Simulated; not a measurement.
Ra3+, 85 electrons, occupied as [Hg] 6p5 (the NIST ground configuration).

Method: scalar-relativistic Kohn-Sham, TASK exchange with Perdew-Wang LDA correlation, spin-polarised, spherical densities, finite nucleus; open shells are filled with parallel spins first (spin-orbit coupling, left out, can overturn this in heavy ions); meta-GGA in the generalised Kohn-Sham scheme; Fermi nuclear charge, rms radius 5.7211 fm; computed with a radial shooting solver on a logarithmic mesh with Libxc functionals.

Energy parts (hartree):
total: -24961.9202
kinetic: 28827.4923
electron-nucleus: -62681.6189
Hartree: 9324.8998
exchange-correlation: -432.6933

Orbitals (lengths in bohr, moments of r in powers of bohr; r(max) is where P^2 peaks; r(90%) holds 90 % of the orbital's charge):
orbital,occ.,eigenvalue (hartree),<r^4>,r(max),r(90%)
1s up,1,-3832.136,2.480e-07,0.008785,0.0269
1s down,1,-3832.134,2.480e-07,0.008785,0.0269
2s up,1,-706.6408,0.00003471,0.05167,0.0955
2s down,1,-706.6401,0.00003471,0.05167,0.0955
2p up,3,-595.8435,0.00003033,0.04364,0.0922
2p down,3,-595.8421,0.00003033,0.04364,0.0922
3s up,1,-176.5766,0.001232,0.1459,0.232
3s down,1,-176.5758,0.001232,0.1459,0.232
3p up,3,-145.3573,0.001426,0.1476,0.241
3p down,3,-145.3562,0.001426,0.1476,0.241
3d up,5,-116.2362,0.001098,0.1205,0.227
3d down,5,-116.2352,0.001098,0.1205,0.227
4s up,1,-44.34083,0.02568,0.3262,0.493
4s down,1,-44.33912,0.02568,0.3262,0.493
4p up,3,-34.07755,0.03505,0.3465,0.533
4p down,3,-34.07566,0.03504,0.3465,0.533
4d up,5,-23.04499,0.04507,0.3504,0.570
4d down,5,-23.04282,0.04506,0.3504,0.570
4f up,7,-11.09559,0.05787,0.3082,0.606
4f down,7,-11.09320,0.05785,0.3082,0.606
5s up,1,-10.06324,0.5143,0.6898,1.04
5s down,1,-10.05838,0.5145,0.6899,1.04
5p up,3,-6.96418,0.8584,0.7656,1.18
5p down,3,-6.95994,0.8572,0.7658,1.18
5d up,5,-3.53289,1.996,0.8794,1.46
5d down,5,-3.52485,1.975,0.8792,1.46
6s up,1,-2.23658,13.52,1.517,2.36
6s down,1,-2.20776,13.51,1.513,2.36
6p up,3,-1.48198,27.41,1.799,2.82
6p down,2,-1.44390,27.58,1.794,2.82

The highest occupied level is 6p down at -39.290 eV. The spin density at the nucleus is -12.71 e/bohr^3 (1s -4.29, 2s 0.15, 3s 0.37, 4s 0.05, 5s 1.97, 6s -10.95).

Run time: the calculation behind this took 0.32 s (wall time) on one thread (processor not recorded).
